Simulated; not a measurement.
Spin states of NbH, started linear. Each multiplicity (1, 3, 5) was relaxed separately, from its own r2SCANh/def2-TZVP with def2 ECPs geometry; that of the singlet:

```xyz
2

Nb    -0.0096    -0.0072    -0.8723
H      0.0096     0.0072     0.8723
```

Charge 0. Energies are electronic, without zero-point terms. Runs at multiplicity 7 are not shown (unconverged, doubtful or too high), so this orders the listed states alone. The multiplicity alone is fixed; the spatial state is the one that the search reached.

Results with CCSD(T)/def2-TZVP with def2 ECPs (restricted for the singlet, unrestricted otherwise):

```csv
state,ΔE (kcal/mol),<S²> of the reference,point group,bonding,Hessian
singlet,38.0,0.00,C∞v,same bonds,minimum
triplet,13.2,3.01,C∞v,same bonds,minimum
quintet,0.0,6.03,C∞v,same bonds,minimum
```

- singlet: Bond lengths (Å): Nb1–H2 1.750.
- triplet: Bonds (Å): Nb1–H2 1.770.
- quintet: Bonds (Å): Nb1–H2 1.773.

Frozen orbitals beyond the core potentials: 0. Spin–orbit coupling is left out, which matters for heavy atoms.
singlet: The log notes that the restricted HF determinant, a minimum among restricted ones, is lowered by spin polarisation, as is common in HF with low-lying triplets, stretched bonds or diradicals.
singlet: A triplet lies lower and the symmetry allows degenerate orbitals, so this restricted singlet may rest on one determinant of a state that needs two.
triplet: <S²> of the reference determinant is 3.01 against 2.00 for a pure state, so the energy is that of a mixture of spin states.
triplet: The T1 diagnostic is 0.046, a warning sign for a single-reference method.
